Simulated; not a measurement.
Redistribution: C2H2F2 + C2F3I → C2H2FI + C2F4

Species: C2H2F2 (1,2-difluoroethene) `F/C=C/F`, singlet; C2F3I (trifluoroiodoethylene) `FC(F)=C(F)I`, singlet; C2H2FI `F/C=C/I`, singlet; C2F4 (tetrafluoroethylene) `FC(F)=C(F)F`, singlet. The partners trade F for I; both sit on C, so the bond types are kept.

Shapes, held fixed at every level: PBE0-D4/def2-TZVP. Programs: an electronic-structure code. The zero-point and thermal change to 298 K, harmonic and unscaled (PBE0-D4/def2-TZVP), is +0.1 kJ/mol.

| level | kind | ΔH(298 K) (kJ/mol) | less CCSD(T)/def2-TZVPP | core time (sum over the molecules) |
| --- | --- | --- | --- | --- |
| HF/def2-TZVPP | Hartree–Fock | -24.7 | -4.1 | – |
| PBE-D4/def2-TZVPP | GGA | -16.4 | +4.2 | 16 s |
| r2SCAN0-D4/def2-TZVPP | global hybrid | -21.6 | -1.0 | 30 s |
| wB97M-V/def2-TZVPP | range-separated hybrid | -17.9 | +2.7 | 57 s |
| wB97X-V/def2-TZVPP | range-separated hybrid | -18.0 | +2.6 | 44 s |
| B2PLYP/def2-TZVPP | double hybrid | -18.6 | +2.0 | 33 s |
| MP2/def2-SVP | perturbation theory | -25.5 | -4.9 | – |
| CCSD(T)/def2-TZVPP | coupled cluster or CI | -20.6 | 0.0 | 9.1 min |

The highest level, CCSD(T)/def2-TZVPP, gives ΔH(298 K) = -20.6 kJ/mol; the levels span -25.5 to -16.4. The column of differences is taken from that level and isn't an error. No measured value is set beside it here. For atoms past krypton def2 sets carry core potentials with scalar relativity. Outer-core shells of I are correlated in most correlated rows, in sets that cover them unevenly. Core time is wall time times threads, on shared x86 and Arm servers, and rough.

Run times: 32 timed runs behind this (inputs of 6 atoms) took 0.55 to 95 s of wall time each (median 4.3 s), on 2 to 4 threads of Intel Xeon Platinum 8488C (where recorded). Among them: PBE-D4/def2-TZVPP single point (4 runs), 0.55 to 2.4 s each; PBE0-D4/def2-TZVP vibrational analysis (4 runs), 17 to 95 s each. This isn't a like-for-like benchmark. Some hosts were shared, so the times are rough. The program was a development build.
